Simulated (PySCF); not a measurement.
Isomers of C10H11N, mass 145.089 u with the commonest isotopes. Level of theory: PBE0-D3(BJ)/def2-SVP geometry optimisation, gas phase in PySCF 2.14.0. One conformer each, none proved a minimum here; rigid rotors.

Question: Order these by dipole moment, largest first.
A. `[CH3:1]/[N:2]=[CH:3]/[C@:4]12[C@H:5]3[C@@H:6]4[C@@H:7]5[C@H:8]3[C@H:9]1[C@@H:10]5[C@H:11]24` with N2–C3–C4–C5 -1°
B. `C#CC1=CC=C(N(C)C)C=C1`
C. `[CH3:1][CH:2]([CH3:3])[c:4]1[cH:5][cH:6][c:7]([C:8]#[N:9])[cH:10][cH:11]1` with C1–C2–C4–C5 -63°

Answer: C (5.21 D), B (3.62 D), A (1.17 D).

Question: Order these by out-of-plane moment Σ m c² = (Ia + Ib − Ic)/2, largest first.
A. `[CH3:1][CH:2]([CH3:3])[c:4]1[cH:5][cH:6][c:7]([C:8]#[N:9])[cH:10][cH:11]1` with C1–C2–C4–C5 -63°
B. `[CH3:1]/[N:2]=[CH:3]/[C@:4]12[C@H:5]3[C@@H:6]4[C@@H:7]5[C@H:8]3[C@H:9]1[C@@H:10]5[C@H:11]24` with N2–C3–C4–C5 -1°
C. `C#Cc1ccc(N(C)C)cc1`

Answer: B (75.99 u·Å²), A (54.64 u·Å²), C (3.23 u·Å²).

Question: Order these by rotational constant B, largest first.
A. `[CH3:1]/[N:2]=[CH:3]/[C@:4]12[C@H:5]3[C@@H:6]4[C@@H:7]5[C@H:8]3[C@H:9]1[C@@H:10]5[C@H:11]24` with N2–C3–C4–C5 -1°
B. `c1(C#C)ccc(cc1)N(C)C`
C. `[CH3:1][CH:2]([CH3:3])[c:4]1[cH:5][cH:6][c:7]([C:8]#[N:9])[cH:10][cH:11]1` with C1–C2–C4–C5 -63°

Answer: A (785.2 MHz), B (578.9 MHz), C (546.8 MHz).

```csv
SMILES,point group,Ia (u·Å²),Ib (u·Å²),Ic (u·Å²),κ,μa (D),μb (D),μc (D)
CC(C)c1ccc(C#N)cc1,Cs,153.54,924.30,968.55,-0.98,5.19,0.36,0.00
C#Cc1ccc(N(C)C)cc1,near C2v,144.97,873.06,1011.57,-0.95,3.62,0.00,0.04
C/N=C/[C@]12[C@H]3[C@@H]4C5[C@H]3[C@H]1[C@@H]5[C@@H]42,Cs,159.98,643.59,651.58,-0.99,0.14,1.16,0.01
```

Timing: 3 timed runs behind this (PBE0-D3(BJ)/def2-SVP geometry optimisation; inputs of 22 atoms) took 1.7 to 3.5 min of wall time each, on one thread of Arm Neoverse V2 (where recorded). Some hosts were shared with other jobs, which can slow a run.
